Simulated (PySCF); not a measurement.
A species of formula C9H16 has this rotational fingerprint, computed with PBE0-D3(BJ)/def2-SVP geometry optimisation, gas phase in PySCF 2.14.0:

* Rotational constants: A = 2700, B = 1304, C = 1037 MHz
* Dipole components: |μa| = 0.08 D, |μb| = 0.07 D, |μc| = 0.11 D
* Inertial defect: -87.35 u·Å²
* κ: -0.68

Task: Which structure is it? (One computed conformer of each.)
A. `[CH2:1]1[CH2:2][CH2:3][C@@H:4]2[CH2:5][CH2:6][CH2:7][C@H:8]2[CH2:9]1` with C9–C1–C2–C3 54°, C1–C2–C3–C4 -54°, C2–C3–C4–C5 175°, C3–C4–C5–C6 -160°
B. `C1C[C@H]2CCC[C@@H](C1)C2`
C. `[CH2:1]1[CH2:2][CH2:3][C:4]2([CH2:5]1)[CH2:6][CH2:7][CH2:8][CH2:9]2` with C5–C1–C2–C3 7°, C1–C2–C3–C4 19°, C2–C3–C4–C5 -38°, C3–C4–C5–C1 43°
D. `[CH3:1][CH2:2][C@@H:3]1[CH2:4][CH2:5][C@@H:6]2[CH2:7][CH2:8][C@H:9]12` with C1–C2–C3–C4 -179°, C2–C3–C4–C5 -167°, C3–C4–C5–C6 38°, C4–C5–C6–C7 76°, C5–C6–C7–C8 -106°

Result: D. It is CC[C@@H]1CC[C@@H]2CC[C@@H]21, an asymmetric top, point group C1. The candidates at the same level (rigid rotor, commonest isotopes):

| SMILES | A (MHz) | B (MHz) | C (MHz) | μa (D) | μb (D) | μc (D) | Δ (u·Å²) | point group | rotor |
| --- | --- | --- | --- | --- | --- | --- | --- | --- | --- |
| C1CC[C@@H]2CCC[C@H]2C1 | 2966 | 1344 | 998.5 | 0.08 | 0.00 | 0.00 | -40.14 | C2 | asymmetric top |
| C1CCC2(C1)CCCC2 | 3225 | 1190 | 1146 | 0.04 | 0.01 | 0.00 | -140.36 | C1 | near-prolate asymmetric top |
| CC[C@@H]1CC[C@@H]2CC[C@@H]21 | 2700 | 1304 | 1037 | 0.08 | 0.07 | 0.11 | -87.35 | C1 | asymmetric top |
| C1C[C@H]2CCC[C@@H](C1)C2 | 2233 | 1803 | 1428 | 0.09 | 0.00 | 0.05 | -152.70 | Cs | asymmetric top |

`C1CCC2(C1)CCCC2` has A 19 % too high; `C1CC[C@@H]2CCC[C@H]2C1` has A 10 % too high; `C1C[C@H]2CCC[C@@H](C1)C2` has B 38 % too high. No structure here is proved a minimum.

Run times: 4 timed runs behind this (PBE0-D3(BJ)/def2-SVP geometry optimisation; inputs of 25 atoms) needed 76 s to 2.1 min of wall time each, on one thread (processor not recorded).
